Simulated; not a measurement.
Geometry optimisation of `FC[NH][ZnH]`.

```yaml
crystal:
  periodic: [false, false, false]
  atoms:
    - {symbol: F, position_ang: [-1.337483, 1.000931, 0.743257]}
    - {symbol: C, position_ang: [-0.169440, 1.009468, -0.071419]}
    - {symbol: N, position_ang: [0.695174, -0.082002, 0.143610]}
    - {symbol: Zn, position_ang: [0.128395, -1.797459, -0.246917]}
    - {symbol: H, position_ang: [-0.539089, 1.015323, -1.122994]}
    - {symbol: H, position_ang: [0.335515, 1.981827, 0.134801]}
    - {symbol: H, position_ang: [1.240759, 0.036098, 1.005138]}
    - {symbol: H, position_ang: [-0.261832, -3.221187, -0.641377]}
basis:
  gaussian: {orbitals: def2-TZVP}
hamiltonian: {xc: pbe0, dispersion: d4}
relax: {f_tol: 0.005, max_steps: 150}
```

```sh
$ dft run in.yaml --threads 4 --pin off --events-out ev --progress --plain --max-ram 10444MiB
```

Shortened log:

```
Functional definition: PBE0
mean field -53718.48884897 eV, -1974.1180535003 hartree, gradient 2.5e-5 eV, S^2 0.000000; 0 other end points of the search recorded, 0 dependent functions left out
relax step   1: F+E_penalty+E_count = -53718.59271567 eV  Δ(F+E_penalty+E_count) = +0.000e0 eV  max|allowed force component| = 6.468e-1 eV/Å  Δτ_max = 0.0000 Å  (29 SCF iters, accepted)
mean field -53718.51464422 eV, -1974.1190014581 hartree, gradient 7.9e-6 eV, S^2 0.000000; 0 other end points of the search recorded, 0 dependent functions left out
relax step   2: F+E_penalty+E_count = -53718.61865710 eV  Δ(F+E_penalty+E_count) = -2.594e-2 eV  max|allowed force component| = 1.977e-1 eV/Å  Δτ_max = 0.0178 Å  (33 SCF iters, accepted)
mean field -53718.51815710 eV, -1974.1191305539 hartree, gradient 7.8e-6 eV, S^2 0.000000; 0 other end points of the search recorded, 0 dependent functions left out
relax step   3: F+E_penalty+E_count = -53718.62218685 eV  Δ(F+E_penalty+E_count) = -3.530e-3 eV  max|allowed force component| = 5.836e-2 eV/Å  Δτ_max = 0.0131 Å  (33 SCF iters, accepted)
mean field -53718.51887525 eV, -1974.1191569456 hartree, gradient 7.7e-6 eV, S^2 0.000000; 0 other end points of the search recorded, 0 dependent functions left out
relax step   4: F+E_penalty+E_count = -53718.62281101 eV  Δ(F+E_penalty+E_count) = -6.242e-4 eV  max|allowed force component| = 4.231e-2 eV/Å  Δτ_max = 0.0155 Å  (34 SCF iters, accepted)
mean field -53718.51910853 eV, -1974.1191655183 hartree, gradient 7.7e-6 eV, S^2 0.000000; 0 other end points of the search recorded, 0 dependent functions left out
relax step   5: F+E_penalty+E_count = -53718.62299728 eV  Δ(F+E_penalty+E_count) = -1.863e-4 eV  max|allowed force component| = 1.018e-2 eV/Å  Δτ_max = 0.0118 Å  (34 SCF iters, accepted)
mean field -53718.51915508 eV, -1974.1191672291 hartree, gradient 7.7e-6 eV, S^2 0.000000; 0 other end points of the search recorded, 0 dependent functions left out
relax step   6: F+E_penalty+E_count = -53718.62300897 eV  Δ(F+E_penalty+E_count) = -1.169e-5 eV  max|allowed force component| = 3.752e-2 eV/Å  Δτ_max = 0.0065 Å  (34 SCF iters, accepted)
mean field -53718.51922921 eV, -1974.1191699534 hartree, gradient 7.7e-6 eV, S^2 0.000000; 0 other end points of the search recorded, 0 dependent functions left out
relax step   7: F+E_penalty+E_count = -53718.62306890 eV  Δ(F+E_penalty+E_count) = -5.993e-5 eV  max|allowed force component| = 1.312e-2 eV/Å  Δτ_max = 0.0052 Å  (34 SCF iters, accepted)
mean field -53718.51926120 eV, -1974.1191711290 hartree, gradient 7.7e-6 eV, S^2 0.000000; 0 other end points of the search recorded, 0 dependent functions left out
relax step   8: F+E_penalty+E_count = -53718.62308946 eV  Δ(F+E_penalty+E_count) = -2.057e-5 eV  max|allowed force component| = 6.693e-3 eV/Å  Δτ_max = 0.0061 Å  (34 SCF iters, accepted)
mean field -53718.51927191 eV, -1974.1191715226 hartree, gradient 7.7e-6 eV, S^2 0.000000; 0 other end points of the search recorded, 0 dependent functions left out
relax step   9: F+E_penalty+E_count = -53718.62308990 eV  Δ(F+E_penalty+E_count) = -4.375e-7 eV  max|allowed force component| = 9.288e-3 eV/Å  Δτ_max = 0.0033 Å  (34 SCF iters, accepted)
mean field -53718.51928159 eV, -1974.1191718785 hartree, gradient 7.7e-6 eV, S^2 0.000000; 0 other end points of the search recorded, 0 dependent functions left out
relax step  10: F+E_penalty+E_count = -53718.62309628 eV  Δ(F+E_penalty+E_count) = -6.382e-6 eV  max|allowed force component| = 1.085e-3 eV/Å  Δτ_max = 0.0006 Å  (34 SCF iters, accepted)
mean field -53718.51928159 eV, -1974.1191718785 hartree, gradient 7.7e-6 eV, S^2 0.000000; 1 other end points of the search recorded, 0 dependent functions left out
Total energy: -53718.62312997 eV, -1974.1229882360 hartree
Atom 0 at    -1.327400     1.042640     0.737832 Å, force     0.000697     0.000069     0.000186 eV/Å
Atom 1 at    -0.166686     1.017324    -0.075080 Å, force    -0.000431    -0.000654    -0.001085 eV/Å
Atom 2 at     0.646579    -0.094684     0.161371 Å, force    -0.000020     0.000152     0.000791 eV/Å
Atom 3 at     0.131786    -1.809263    -0.247193 Å, force    -0.000021     0.000610    -0.000243 eV/Å
Atom 4 at    -0.543247     1.026416    -1.101931 Å, force     0.000017     0.000012    -0.000131 eV/Å
Atom 5 at     0.349086     1.958907     0.136750 Å, force    -0.000023    -0.000331     0.000636 eV/Å
Atom 6 at     1.229265     0.034902     0.975823 Å, force    -0.000218     0.000174    -0.000292 eV/Å
Atom 7 at    -0.227385    -3.233241    -0.643473 Å, force    -0.000001    -0.000033     0.000139 eV/Å
Dipole moment:     0.348955    -0.120938    -0.078848 e Å
```

It took 15 s on 4 threads of an INTEL XEON PLATINUM 8581C on a shared host, with 0.44 GiB of host memory at the peak.

Hardware used for the timed runs behind this: 4 threads of Intel Xeon Platinum 8581C. The machines were shared with other jobs. The program was a development build.
